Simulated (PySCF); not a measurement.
## Field gradients at the hydrogen positions

C6H12F2Si2.
Geometry (GFN2-xTB, Å), atoms numbered from 1 in this order:
```xyz
22
C6H12F2Si2 angstrom
F     -1.401   -3.117   -1.447
C     -1.057   -2.402   -0.344
F     -2.170   -2.359    0.431
C     -0.612   -1.003   -0.728
C     -0.080   -0.216    0.478
C      1.344   -0.661    0.851
Si     2.524    0.561   -0.016
C      1.112    1.785   -0.190
C     -0.075    1.254    0.119
Si    -1.706    2.205    0.106
H     -0.300   -2.986    0.201
H      0.163   -1.083   -1.493
H     -1.475   -0.494   -1.161
H     -0.771   -0.383    1.312
H      1.470   -0.590    1.932
H      1.514   -1.703    0.589
H      3.040    0.064   -1.296
H      3.628    0.998    0.840
H      1.198    2.818   -0.487
H     -1.411    3.637    0.072
H     -2.459    1.855    1.312
H     -2.487    1.842   -1.082
```

Level: PBE0/pcSseg-1 (PySCF, non-relativistic); Q(2H) = 0.00286 b; rigid geometry, the same for H and D, with no vibrational averaging.

Question: Rank these positions by the coupling χzz of a deuteron there, largest first.
A. H11 (methine hydrogen)
B. H16 (methylene hydrogen)
C. H19 (vinylic hydrogen)
D. H20 (Si–H hydrogen)
E. H15 (methylene hydrogen)
F. H13 (methylene hydrogen)

Answer: C (225 kHz), B (216 kHz), E (212 kHz), F (200 kHz), A (180 kHz), D (110 kHz).

Q: Tabulate Vzz, the asymmetry η and χzz = 234.96 MHz × Q × Vzz for every hydrogen position.

A: 
```tsv
atom	bonded to	bond length (Å)	Vzz (au)	η	χzz (kHz)
H11	C2	1.101	0.2686	0.03	180
H12	C4	1.091	0.3016	0.03	203
H13	C4	1.092	0.2981	0.04	200
H14	C5	1.096	0.2893	0.01	194
H15	C6	1.090	0.3150	0.03	212
H16	C6	1.087	0.3209	0.06	216
H17	Si7	1.468	0.1599	0.01	107
H18	Si7	1.464	0.1624	0.01	109
H19	C8	1.079	0.3352	0.02	225
H20	Si10	1.463	0.1633	0.02	110
H21	Si10	1.464	0.1618	0.02	109
H22	Si10	1.467	0.1602	0.02	108
```

Q: Average by the element that carries the hydrogen.

A: on C: 204 kHz over 7 positions, mean bond length 1.091 Å; on Si: 109 kHz over 5 positions, mean bond length 1.465 Å.

Q: How does χzz go with the bond length over the 7 C–H bonds?

A: A straight-line fit has a slope of -20.7 kHz for each 0.01 Å, with a correlation coefficient of -0.97, over lengths from 1.079 to 1.101 Å. The longer bonds have the smaller couplings here.

Q: Give the 2H NMR doublet splittings at H17 for a magnetic field along the z, y and x axes of the gradient: 3χ/2, 3χ(1 + η)/4, 3χ(1 − η)/4.

A: With |χ| = 107.5 kHz and η = 0.008: 161, 81 and 80 kHz, to first order and without motion.

One conformer (not necessarily the lowest) at the GFN2-xTB geometry, without solvent, vibrations or thermal averaging. GFN2-xTB bond lengths can be off by several hundredths of an ångström, more for odd bonds, and the gradients follow them. With a basis this small, the couplings can be 20 % off.

Time and hardware: the PBE0/pcSseg-1 NMR shielding run behind this (22 atoms in its input) took 2.9 min of wall time on one thread of Intel Xeon at 2.5 GHz, with a peak memory of 1 GiB. The host was shared with other jobs.
